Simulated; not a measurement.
HO2, charge -1, singlet, geometry from GFN2-xTB (a state made from the parent by changing its charge) (a gas-phase anion, which may not be bound at this level); MP2/6-31G.

The input:
Input:
```yaml
crystal:
  periodic: [false, false, false]
  atoms:
    - {symbol: O, position_ang: [0.69941865, -0.35285691, 0.01569218]}
    - {symbol: O, position_ang: [-0.55108711, 0.39386625, -0.01870648]}
    - {symbol: H, position_ang: [-1.18665229, -0.32807469, 0.02411448]}
basis:
  gaussian:
    orbitals: 6-31G
total_charge: -1
magnetization: {spin_polarized: false}
correlation: {method: mp2}
```

The log (banner, timings and long lists left out):

```
Functional definition: HF
185 factors; integrals over basis functions are off by at most 2.5e-4 eV
mean field evaluation 1: about -4082.5718 eV, gradient 2.4e1 eV
mean field evaluation 2: about -4082.5958 eV, gradient 2.4e1 eV
mean field evaluation 4: about -4084.1570 eV, gradient 2.5e0 eV
mean field evaluation 8: about -4084.1949 eV, gradient 9.4e-2 eV
mean field -4084.19495066 eV, -150.0913960699 hartree, gradient 1.6e-6 eV, S^2 0.000000; 0 other end points of the search recorded, 0 dependent functions left out
2 core orbitals not correlated
reference -4084.19495066 eV, -150.0913960699 hartree; 7, 7 occupied and 11, 11 virtual orbitals, 185 factors
second order -6.58414563 eV of doubles, -0.00000000 eV of singles
Total energy: -4090.77909629 eV, -150.3333589588 hartree
```
